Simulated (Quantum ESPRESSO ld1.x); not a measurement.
The thorium ion Th2+, configuration [Hg] 5f1 6p4 6d1 6f2 (not the ground configuration). All-electron calculation, scalar-relativistic Kohn-Sham, LDA (Slater exchange, VWN5 correlation), spin-polarised, spherical densities, point nucleus; open shells are filled with parallel spins first. Program: ld1.x of Quantum ESPRESSO 7.5.

Unscreened Slater integrals over Kohn-Sham orbitals (eV). They are taken over the spin-up orbitals.

\begin{tabular}{lr}
integral & value \\ \hline
F0(6f,6f) & 4.9043 \\
F2(6f,6f) & 2.6404 \\
F4(6f,6f) & 1.7830 \\
F6(6f,6f) & 1.3295 \\
F0(6f,6d) & 5.9855 \\
F2(6f,6d) & 2.0444 \\
F4(6f,6d) & 1.0678 \\
G1(6f,6d) & 1.1919 \\
G3(6f,6d) & 0.80582 \\
G5(6f,6d) & 0.60014 \\
F0(6f,5f) & 6.3572 \\
F2(6f,5f) & 1.2350 \\
F4(6f,5f) & 0.53575 \\
F6(6f,5f) & 0.33385 \\
G0(6f,5f) & 0.36928 \\
G2(6f,5f) & 0.42295 \\
G4(6f,5f) & 0.32927 \\
G6(6f,5f) & 0.25746 \\
F0(6f,6p) & 6.2117 \\
F2(6f,6p) & 1.4287 \\
G2(6f,6p) & 0.22299 \\
G4(6f,6p) & 0.20212 \\
F0(6d,6d) & 9.8018 \\
F2(6d,6d) & 5.3217 \\
F4(6d,6d) & 3.6145 \\
F0(6d,5f) & 11.573 \\
F2(6d,5f) & 4.5438 \\
F4(6d,5f) & 2.6115 \\
G1(6d,5f) & 2.9955 \\
G3(6d,5f) & 2.2648 \\
G5(6d,5f) & 1.7162 \\
F0(6d,6p) & 11.100 \\
F2(6d,6p) & 5.4968 \\
G1(6d,6p) & 5.9981 \\
G3(6d,6p) & 3.8223 \\
F0(5f,5f) & 16.625 \\
F2(5f,5f) & 8.2988 \\
F4(5f,5f) & 5.3895 \\
F6(5f,5f) & 3.9411 \\
F0(5f,6p) & 14.562 \\
F2(5f,6p) & 6.9783 \\
G2(5f,6p) & 5.1741 \\
G4(5f,6p) & 3.7692 \\
F0(6p,6p) & 13.458 \\
F2(6p,6p) & 7.4124 \\
\end{tabular}

Derived for the open shells (J is the average intra-shell exchange parameter used in DFT+U). 5f: F4/F2 = 0.649, F6/F2 = 0.475, J = (286 F2 + 195 F4 + 250 F6)/6435 = 0.6853 eV. 6p: J = F2/5 = 1.482 eV. 6d: Racah B = F2/49 - 5 F4/441 = 0.06762 eV, C = 35 F4/441 = 0.2869 eV, C/B = 4.24, F4/F2 = 0.679, J = (F2 + F4)/14 = 0.6383 eV. 6f: F4/F2 = 0.675, F6/F2 = 0.504, J = (286 F2 + 195 F4 + 250 F6)/6435 = 0.2230 eV.

Timing: the run behind this needed 1.4 s of wall time on one thread (processor not recorded).
